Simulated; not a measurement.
Ds I, configuration [Rn] 5f14 6d9 6f1 (a chosen configuration; the ground configuration is not known).

All-electron calculation, non-relativistic Kohn-Sham, SOGGA, spin-polarised, spherical densities, point nucleus; open shells are filled with parallel spins first (spin-orbit coupling, left out, can overturn this in heavy ions); relativity is left out, which matters for an element this heavy. Program: a radial shooting solver on a logarithmic mesh with Libxc functionals.

Energy parts (eV):
total: -1067309.26
kinetic: 1067131.07
electron-nucleus: -2530570.86
Hartree: 411809.70
exchange-correlation: -15679.18

Orbitals (lengths in bohr, moments of r in powers of bohr):
| orbital | occ. | eigenvalue (eV) | <r^2> |
|---|---|---|---|
| 1s up | 1 | -145561.7 | 0.0002518 |
| 1s down | 1 | -145561.7 | 0.0002518 |
| 2s up | 1 | -26185.13 | 0.003816 |
| 2s down | 1 | -26185.09 | 0.003816 |
| 2p up | 3 | -25485.61 | 0.002788 |
| 2p down | 3 | -25485.58 | 0.002788 |
| 3s up | 1 | -7008.709 | 0.02238 |
| 3s down | 1 | -7008.691 | 0.02238 |
| 3p up | 3 | -6652.270 | 0.02024 |
| 3p down | 3 | -6652.254 | 0.02024 |
| 3d up | 5 | -5985.155 | 0.01506 |
| 3d down | 5 | -5985.130 | 0.01506 |
| 4s up | 1 | -1952.983 | 0.09461 |
| 4s down | 1 | -1952.959 | 0.09461 |
| 4p up | 3 | -1778.059 | 0.09328 |
| 4p down | 3 | -1778.033 | 0.09328 |
| 4d up | 5 | -1449.022 | 0.08876 |
| 4d down | 5 | -1448.991 | 0.08876 |
| 4f up | 7 | -985.4245 | 0.07595 |
| 4f down | 7 | -985.3951 | 0.07595 |
| 5s up | 1 | -466.9548 | 0.3625 |
| 5s down | 1 | -466.9003 | 0.3625 |
| 5p up | 3 | -391.1494 | 0.3823 |
| 5p down | 3 | -391.0947 | 0.3823 |
| 5d up | 5 | -253.6602 | 0.4333 |
| 5d down | 5 | -253.5999 | 0.4332 |
| 5f up | 7 | -79.3619 | 0.6000 |
| 5f down | 7 | -79.2622 | 0.5990 |
| 6s up | 1 | -73.4786 | 1.655 |
| 6s down | 1 | -73.0475 | 1.651 |
| 6p up | 3 | -49.4150 | 1.994 |
| 6p down | 3 | -48.9321 | 1.990 |
| 6d up | 5 | -13.2215 | 3.807 |
| 6d down | 4 | -12.6878 | 3.840 |
| 6f up | 1 | -0.4566 | 312.3 |

The highest occupied level is 6f up at -0.457 eV. Spin moment in Bohr magnetons: 2.

Timing: the run behind this took 0.86 s on one thread (processor not recorded).
